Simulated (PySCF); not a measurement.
CH5N2, charge +1. Atoms are numbered in the order given.

```xyz
8

N      0.0000     1.1582    -0.1743
C      0.0000     0.0000     0.4243
N      0.0000    -1.1582    -0.1743
H      0.0000     1.2585    -1.1797
H      0.0000     2.0062     0.3717
H      0.0000     0.0000     1.5099
H      0.0000    -1.2585    -1.1797
H      0.0000    -2.0062     0.3717
```
Charge +1, spin multiplicity 1.

Coordinates come from a PBE0-D3(BJ)/def2-TZVP optimisation. One conformer was computed; it need not be the lowest.

Method: PBE/def2-TZVPD (PySCF).

Mulliken values depend strongly on the basis, most of all with diffuse functions as here. ESP charges are fitted to the potential on shells at 1.4 to 2.0 van der Waals radii. Atomic charges (e):

```
atom  IAO  ESP fit  meta-Löwdin  Mulliken
----  ---  -------  -----------  --------
N1      ?    -0.70        -0.28     -0.14
C2      ?     0.49         0.19      0.20
N3      ?    -0.70        -0.28     -0.14
H4      ?     0.45         0.29      0.20
H5      ?     0.42         0.30      0.21
H6      ?     0.15         0.19      0.26
H7      ?     0.45         0.29      0.20
H8      ?     0.42         0.30      0.21
```

Q: Fill in the missing entries. (An estimate is asked for; the answer gives what the named calculation found.)

A: 
- N1, IAO: -0.38
- C2, IAO: 0.19
- N3, IAO: -0.38
- H4, IAO: 0.33
- H5, IAO: 0.34
- H6, IAO: 0.22
- H7, IAO: 0.33
- H8, IAO: 0.34
